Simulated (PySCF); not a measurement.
A structure optimised at PBE-D3(BJ)/def2-SVP, used in a PySCF frequency run:

```
C
N 1 1.4959
H 2 1.0311 1 108.69
H 2 1.0311 3 105.04 1 -116.17
C 1 1.4995 2 109.46 3 -56.90
H 5 1.1025 1 120.04 2 81.43
H 5 1.1025 6 117.74 1 163.25
C 1 1.5355 2 107.10 3 63.85
H 8 1.1078 1 110.85 2 177.28
H 8 1.1082 9 109.13 1 121.63
H 8 1.1104 9 107.70 10 117.01
C 1 1.5355 2 107.10 3 -177.65
H 12 1.1078 1 110.85 2 -177.28
H 12 1.1082 13 109.13 1 -121.63
H 12 1.1104 13 107.70 14 -117.01
```
Charge 0, spin multiplicity 2.

Write its SMILES, formula and point group.

[CH2]C(C)(C)N, C4H10N, Cs

What are its rotational constants (standard atomic weights)?

4.8084, 4.6943, 4.4847 GHz
